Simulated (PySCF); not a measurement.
The PySCF input:
```python
from pyscf import gto, scf, dft

mol = gto.M(
    atom='''
C     0.637305    1.870053   -0.013944
C     0.720085    0.402568   -0.007129
C    -0.680967   -0.259710    0.006131
C    -0.578777   -1.778271    0.013066
H    -1.570814   -2.224755    0.022342
H     0.521816    2.413063    0.904085
H     0.508790    2.403784   -0.935675
H    -0.039361   -2.121966    0.893137
H    -0.051852   -2.130863   -0.871042
H     1.245726    0.047094   -0.897555
H     1.258307    0.056056    0.879305
H    -1.235493    0.070423   -0.874191
H    -1.222996    0.079324    0.890842
''',
    basis='def2-svp',
    charge=0,
    spin=1,
    verbose=4,
)

mf = dft.UKS(mol)
mf.xc = 'tpss'
mf.kernel()
```

Q: What HOMO energy does TPSS/def2-SVP (PySCF) give?

A: -4.52 eV

Q: Give the Mulliken (on the basis functions themselves) charges in atom order at the level TPSS/def2-SVP.

A: C1 -0.11, C2 0.00, C3 -0.06, C4 0.01, H5 0.02, H6 0.03, H7 0.03, H8 0.01, H9 0.01, H10 0.01, H11 0.01, H12 0.01, H13 0.01

These values belong to the state on which the SCF converged, which isn't shown to be the lowest.
